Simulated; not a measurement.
Nudged elastic band run: CH4BClS

Input file:

```yaml
crystal:
  periodic: [false, false, false]
  atoms:
    - { symbol: S, position_ang: [0.141051, 1.105183, -1.483296] }
    - { symbol: C, position_ang: [-0.387404, 0.077141, -0.030636] }
    - { symbol: B, position_ang: [0.837309, -0.662958, 0.615144] }
    - { symbol: Cl, position_ang: [0.592601, -2.181841, 1.485792] }
    - { symbol: H, position_ang: [-1.070846, 1.688797, -1.715856] }
    - { symbol: H, position_ang: [-1.212641, -0.612993, -0.295526] }
    - { symbol: H, position_ang: [-0.770151, 0.749365, 0.775159] }
    - { symbol: H, position_ang: [1.96218, -0.219694, 0.593321] }
basis:
  gaussian: { orbitals: def2-SVP }
hamiltonian:
  xc: blyp
  dispersion: d4
neb:
  order_check: false
  images: 7
  f_tol: 0.03
  max_iterations: 60
  final_atoms:
    - { symbol: S, position_ang: [-0.34811807, 0.35798959, -1.59490767] }
    - { symbol: C, position_ang: [-0.72780084, 0.08488121, 0.23472894] }
    - { symbol: B, position_ang: [0.71118256, -0.46021873, 0.50820956] }
    - { symbol: Cl, position_ang: [1.03311627, -2.20905292, 0.56434973] }
    - { symbol: H, position_ang: [0.37301073, 1.50435781, -1.42924275] }
    - { symbol: H, position_ang: [-1.5485952, -0.65464005, 0.2604523] }
    - { symbol: H, position_ang: [-1.04529344, 1.03479295, 0.69996175] }
    - { symbol: H, position_ang: [1.64459699, 0.28489014, 0.70055014] }
  initial_path:
    images:
      - { positions_ang: [[0.141051, 1.105183, -1.483296], [-0.387404, 0.077141, -0.030636], [0.837309, -0.662958, 0.615144], [0.592601, -2.181841, 1.485792], [-1.070846, 1.688797, -1.715856], [-1.212641, -0.612993, -0.295526], [-0.770151, 0.749365, 0.775159], [1.96218, -0.219694, 0.593321]] }
      - { positions_ang: [[0.07549932, 0.96437753, -1.53826097], [-0.4248387, 0.06746274, -0.02844418], [0.8137317, -0.64295626, 0.614344], [0.66083201, -2.21520617, 1.41112642], [-0.91823317, 1.75195864, -1.63876237], [-1.24555122, -0.63540953, -0.23232604], [-0.78643888, 0.79142709, 0.72754023], [1.91709795, -0.13865403, 0.6288849]] }
      - { positions_ang: [[0.00994763, 0.82357205, -1.59322594], [-0.4622734, 0.05778448, -0.02625236], [0.79015439, -0.62295452, 0.61354401], [0.72906301, -2.24857134, 1.33646084], [-0.76562035, 1.81512028, -1.56166875], [-1.27846144, -0.65782607, -0.16912607], [-0.80272676, 0.83348918, 0.67992147], [1.87201591, -0.05761407, 0.6644488]] }
      - { positions_ang: [[-0.05560405, 0.68276658, -1.6481909], [-0.4997081, 0.04810623, -0.02406054], [0.76657709, -0.60295278, 0.61274401], [0.79729402, -2.28193651, 1.26179527], [-0.61300752, 1.87828192, -1.48457512], [-1.31137166, -0.6802426, -0.10592611], [-0.81901464, 0.87555126, 0.6323027], [1.82693386, 0.0234259, 0.70001269]] }
      - { positions_ang: [[-0.12115574, 0.5419611, -1.70315587], [-0.5371428, 0.03842797, -0.02186872], [0.74299978, -0.58295104, 0.61194401], [0.86552503, -2.31530168, 1.18712969], [-0.46039469, 1.94144357, -1.40748149], [-1.34428188, -0.70265913, -0.04272615], [-0.83530252, 0.91761335, 0.58468394], [1.78185181, 0.10446586, 0.73557659]] }
      - { positions_ang: [[-0.17789632, 0.49596822, -1.67609382], [-0.58480731, 0.05004128, 0.04228069], [0.73504548, -0.55226796, 0.5860104], [0.90742284, -2.28873949, 1.0314347], [-0.25204333, 1.83217213, -1.41292181], [-1.39536021, -0.69065436, 0.03306846], [-0.88780025, 0.94690825, 0.61350339], [1.74753811, 0.14957193, 0.72681998]] }
      - { positions_ang: [[-0.23463691, 0.44997535, -1.64903177], [-0.63247182, 0.06165459, 0.10643011], [0.72709117, -0.52158488, 0.56007678], [0.94932065, -2.2621773, 0.87573971], [-0.04369198, 1.72290069, -1.41836212], [-1.44643854, -0.67864959, 0.10886308], [-0.94029798, 0.97620315, 0.64232285], [1.7132244, 0.194678, 0.71806336]] }
      - { positions_ang: [[-0.29137749, 0.40398247, -1.62196972], [-0.68013633, 0.0732679, 0.17057952], [0.71913687, -0.49090181, 0.53414317], [0.99121846, -2.23561511, 0.72004472], [0.16465938, 1.61362925, -1.42380244], [-1.49751687, -0.66664482, 0.18465769], [-0.99279571, 1.00549805, 0.6711423], [1.6789107, 0.23978407, 0.70930675]] }
      - { positions_ang: [[-0.34811807, 0.35798959, -1.59490767], [-0.72780084, 0.08488121, 0.23472894], [0.71118256, -0.46021873, 0.50820956], [1.03311627, -2.20905292, 0.56434973], [0.37301073, 1.50435781, -1.42924275], [-1.5485952, -0.65464005, 0.2604523], [-1.04529344, 1.03479295, 0.69996175], [1.64459699, 0.28489014, 0.70055014]] }
```

Run as:

```bash
$ dft run input.yaml --threads 1 --pin off --max-ram 2048MiB --backend cpu --events-out ev --progress --plain --runs-dir out
```

Output, in part (warnings, iteration lines, the closing report on the highest movable image, with atoms numbered from 0):

```
NEB end point (image 0): max|allowed force component| = 7.683e-3 eV/Å (the criterion of neb.relax_end_points is 1.000e-2)
NEB end point (image 8): max|allowed force component| = 4.502e-3 eV/Å (the criterion of neb.relax_end_points is 1.000e-2)
NEB iter   1: max|band force component| = 2.535e0 eV/Å  barrier→ = 0.2883 eV  barrier← = 0.4709 eV  Δτ_max = 0.1634 Å  (241 SCF iters)
NEB iter   2: max|band force component| = 1.004e0 eV/Å  barrier→ = 0.0631 eV  barrier← = 0.2457 eV  Δτ_max = 0.1037 Å  (195 SCF iters)
NEB iter   3: max|band force component| = 8.096e-1 eV/Å  barrier→ = 0.0788 eV  barrier← = 0.2614 eV  Δτ_max = 0.0863 Å  (197 SCF iters)
NEB iter   4: max|band force component| = 2.721e-1 eV/Å  barrier→ = 0.0196 eV  barrier← = 0.2022 eV  CI = image 3  Δτ_max = 0.0484 Å  (195 SCF iters)
NEB iter   5: max|band force component| = 1.202e-1 eV/Å  barrier→ = 0.0188 eV  barrier← = 0.2014 eV  CI = image 3  Δτ_max = 0.0225 Å  (196 SCF iters)
NEB iter   6: max|band force component| = 6.536e-2 eV/Å  barrier→ = 0.0178 eV  barrier← = 0.2004 eV  CI = image 3  Δτ_max = 0.0589 Å  (195 SCF iters)
NEB iter   7: max|band force component| = 7.744e-2 eV/Å  barrier→ = 0.0169 eV  barrier← = 0.1995 eV  CI = image 3  Δτ_max = 0.0294 Å  (196 SCF iters)
NEB iter   8: max|band force component| = 6.940e-2 eV/Å  barrier→ = 0.0165 eV  barrier← = 0.1991 eV  CI = image 3  Δτ_max = 0.0294 Å  (196 SCF iters)
NEB iter   9: max|band force component| = 2.274e-2 eV/Å  barrier→ = 0.0161 eV  barrier← = 0.1987 eV  CI = image 3  Δτ_max = 0.0000 Å  (384 SCF iters)
Total energy: -25127.60354337 eV, -923.4223981174 hartree
Atom 0 at     0.027407     0.736764    -1.656526 Å, force    -0.004410    -0.008871     0.008416 eV/Å
Atom 1 at    -0.462079     0.049167     0.014320 Å, force     0.005799     0.010656    -0.018244 eV/Å
Atom 2 at     0.803025    -0.626488     0.657030 Å, force    -0.000362     0.014295    -0.006464 eV/Å
Atom 3 at     0.781149    -2.325216     1.142777 Å, force     0.001373    -0.007942    -0.000162 eV/Å
Atom 4 at    -0.815564     1.809525    -1.647298 Å, force    -0.001889     0.000410     0.000722 eV/Å
Atom 5 at    -1.349129    -0.605541    -0.076669 Å, force    -0.003206    -0.003220     0.004004 eV/Å
Atom 6 at    -0.717770     0.915523     0.662684 Å, force    -0.001401     0.001229     0.001626 eV/Å
Atom 7 at     1.825060    -0.010734     0.847785 Å, force     0.004095    -0.006557     0.010100 eV/Å
Dipole moment:    -0.267035     0.205080     0.128310 e Å
```

It converged. A vibrational analysis at the climbing image gives one clearly imaginary mode, 111i cm⁻¹: a first-order saddle point.

Final band (atoms are numbered from 1 in the order of the input):

```
image  path coordinate (Å)  energy (kJ/mol)  dihedral H5–S1–C2–H6 (°)
    0                 0.00              0.0                        59
    1                 0.28              0.3                        64
    2                 0.57              1.1                        74
    3                 0.85              1.6                        86
    4                 1.21              0.1                       102
    5                 1.56             -4.1                       118
    6                 1.92            -10.1                       133
    7                 2.27            -15.4                       148
    8                 2.63            -17.6                       164
```

Time of the run: 2.2 min on 1 CPU thread of a shared host.
